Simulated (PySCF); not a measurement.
Ga(F)(Cl)2(OH2) (Cl2FGaH2O), SMILES O.[Cl][Ga]([F])[Cl] (of its parts, which are bonded in the computed structure), neutral, multiplicity 1.

Geometry optimised at B3LYP-D3(BJ)/def2-SVP. The structure was generated by enumeration; whether it is a known compound was not checked.

These are TDDFT-PBE/def2-SVPD in PySCF values and carry that method's errors.

Vertical excitations. The molecule is in vacuum.

```tsv
state	energy (eV)	λ (nm)	f	main pairs
S1	5.47	227	0.012	HOMO→LUMO 99 %
S2	5.61	221	0.001	HOMO−1→LUMO 99 %
S3	5.79	214	0.031	HOMO−2→LUMO 98 %
S4	5.91	210	0.047	HOMO−3→LUMO 98 %
S5	6.44	193	0.001	HOMO→LUMO+1 94 %
S6	6.56	189	0.026	HOMO−4→LUMO 53 %, HOMO−1→LUMO+1 44 %
S7	6.73	184	0.051	HOMO−1→LUMO+1 38 %, HOMO−4→LUMO 26 %, HOMO−2→LUMO+1 21 %
S8	6.75	184	0.012	HOMO−2→LUMO+1 75 %
S9	6.85	181	0.036	HOMO−5→LUMO 84 %
S10	6.95	178	0.034	HOMO−3→LUMO+1 82 %
T1	5.23	237	0	HOMO→LUMO 99 %
T2	5.38	230	0	HOMO−1→LUMO 99 %
T3	5.52	225	0	HOMO−2→LUMO 99 %
T4	5.63	220	0	HOMO−3→LUMO 99 %
```
Triplets are in the Tamm–Dancoff approximation, which puts them higher than full response would, so one can lie above its singlet here.
